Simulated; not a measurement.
Reactions of CH$_{4}$O$_{2}$Se, SMILES `OC(O)[SeH]`.

Calculated with an electronic-structure code (gas phase, PBE0-D4/def2-TZVP geometries, no zero-point term in ΔE). CBS: MP2 limit from def2 TZ/QZ plus the TZ coupled-cluster correction, frozen cores. This one scheme is used for every species. Double bonds are as drawn, so ΔE can hold a change between cis and trans. DFT in def2-TZVPP. Elements past krypton have def2 core potentials. For Ga, Ge, Se, Zr outer-core shells are correlated without core-valence functions, which leaves a few kJ/mol of doubt a bond. Scalar relativity is left out up to krypton. Each species was taken in one conformer, which may not be the lowest.

```tsv
reaction	ωB97X-V (kJ/mol)	HF/CBS(def2) (kJ/mol)	r2SCAN-D4 (kJ/mol)	CCSD/CBS(def2) (kJ/mol)	CCSD(T)/CBS(def2) (kJ/mol)
`OC(O)[SeH]` + `N=C(N)[SiH3]` → `N=C([SiH3])[SeH]` + `NC(O)O`	-14	-19	-8	-21	-21
`OC(O)[SeH]` + `C=C(N)CN` → `C=C([SeH])CN` + `NC(O)O`	-23	-25	-14	-29	-28
`OC(O)[SeH]` + `[AlH2]/[N]=C\[SiH3]` → `[AlH2]/[N]=C\[SeH]` + `OC(O)[SiH3]`	-31	-28	-32	-28	-29
`OC(O)[SeH]` + `OC(F)[O][GeH3]` → `OC(F)[SeH]` + `OC(O)[O][GeH3]`	-4	-3	2	-3	-2
`OC(O)[SeH]` + `NC=O` → `NC(=O)C(O)O` + H₂Se	-58	-58	-48	-54	-52
`OC(O)[SeH]` + `CB[SiH2]Cl` → `C[Se]C(O)O` + `B[SiH2]Cl`	39	35	51	38	38
`OC(O)[SeH]` + H₂ → `OCO` + H₂Se	-76	-107	-63	-81	-73
`OC(O)[SeH]` + `[CH3][GaH][F]` → `[CH3][Ga]([F])[SeH]` + `OCO`	-162	-181	-158	-171	-167
`OC(O)[SeH]` + `CC(=O)[SiH2]N` → `N[SiH2]C(=O)[SeH]` + `CC(O)O`	-57	-53	-66	-59	-62
`OC(O)[SeH]` + `C[O][Zr]([OH])([SeH])[O]C` → `C[O][Zr]([SeH])([SeH])[O]C` + `OC(O)O`	-11	-25	-11	-13	-14
```

Largest T1 diagnostic: 0.016, for `NC=O`.

Wall times of runs on species here (2 to 15 atoms): PBE0-D4/def2-TZVPP single point (28 runs), 0.05 to 12 s each on 2 to 4 threads, plus one NVIDIA H100 GPU for 2 of the runs; PBE0-D4/def2-TZVP vibrational analysis (20 runs), 0.15 s to 5.5 min each on 2 to 4 threads, plus one NVIDIA H100 GPU for 2 of the runs. They ran on various AMD EPYC, Arm Neoverse and Intel Xeon processors (where recorded). Some hosts and some GPUs were shared with other jobs. The program was a development build.
